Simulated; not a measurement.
Bh2+, 105 electrons, occupied as [Rn] 5f14 6d(3/2: 4, 5/2: 0) 7s1.

All-electron calculation, Dirac Kohn-Sham, BLYP, spin-unpolarised, spherical densities, finite nucleus; Fermi nuclear charge, rms radius 5.97 fm (estimated from 0.836 A^(1/3) + 0.57 fm). Program: a radial shooting solver on a logarithmic mesh with Libxc functionals.

Energy parts (eV):
total: -1137258.05
kinetic: 1547410.32
electron-nucleus: -3077409.83
Hartree: 410206.23
exchange-correlation: -17464.77

Orbitals (lengths in bohr, moments of r in powers of bohr; r(max) is where P^2 peaks):
orbital  occ.  eigenvalue (eV)    r(max)   <1/r>       <r^4>      <r>
1s1/2       2        -169276.5  0.005945   166.1   8.337e-08  0.01070
2s1/2       2        -33653.40   0.03779   43.79  0.00001033  0.04394
2p1/2       2        -32714.59   0.02538   44.12   5.526e-06  0.03454
2p3/2       4        -24322.37   0.03651   27.22  0.00001445  0.04705
3s1/2       2        -8904.638    0.1081   15.53   0.0003693   0.1157
3p1/2       2        -8452.903   0.09875   15.52   0.0003014   0.1074
3p3/2       4        -6445.368    0.1204   11.02   0.0006032   0.1297
3d3/2       4        -5736.374   0.09141   10.92   0.0003668   0.1108
3d5/2       6        -5373.989   0.09684   10.19   0.0004400   0.1171
4s1/2       2        -2482.006    0.2393   6.638    0.007022   0.2487
4p1/2       2        -2264.876    0.2338   6.549    0.006841   0.2446
4p3/2       4        -1703.728    0.2740   5.014     0.01250   0.2860
4d3/2       4        -1363.904    0.2601   4.845     0.01208   0.2780
4d5/2       6        -1269.028    0.2707   4.584     0.01404   0.2894
4f5/2       6        -821.7622    0.2230   4.362     0.01204   0.2696
4f7/2       8        -794.4131    0.2275   4.265     0.01291   0.2749
5s1/2       2        -621.0902    0.4804   3.049      0.1066   0.4972
5p1/2       2        -526.9137    0.4866   2.943      0.1189   0.5078
5p3/2       4        -372.5101    0.5640   2.346      0.2191   0.5919
5d3/2       4        -235.0631    0.5882   2.135      0.3089   0.6345
5d5/2       6        -212.7024    0.6111   2.027      0.3653   0.6613
5f5/2       6         -55.3287    0.6806   1.595       1.146   0.8216
5f7/2       8         -51.2423    0.6947   1.551       1.293   0.8438
6s1/2       2        -114.2039    0.9783   1.306       2.198    1.056
6p1/2       2         -83.1162     1.040   1.188       3.172    1.146
6p3/2       4         -55.3901     1.246  0.9311       7.121    1.397
6d3/2       4         -22.1070     1.578  0.6634       30.62    1.929
6d5/2       0         -20.1731     1.675  0.6194       39.45    2.054
7s1/2       1         -22.4246     2.326  0.4877       83.64    2.608

The highest occupied level is 6d3/2 at -22.107 eV. The density falls to 0.001 e/bohr^3 at r = 4.03 bohr. For comparison, the ionisation energy in NIST's Atomic Spectra Database is 26.7 eV (semi-empirical). In exact Kohn-Sham theory the highest level is minus the ionisation energy, but local and semilocal functionals leave it too shallow, through self-interaction and a potential that decays too fast; potentials with the right tail come closer. The electron density at the nucleus is 2.245e+07 e/bohr^3. Summed over all electrons, <r^2> = 61.05 bohr^2, which gives a Langevin (diamagnetic) susceptibility term of -48.4 x 10^-6 cm^3/mol.

Beside tabulated values, note that spin-unpolarised runs miss the spin-polarisation part of the exchange energy of open shells.

The run behind this took 0.16 s on one thread (processor not recorded).
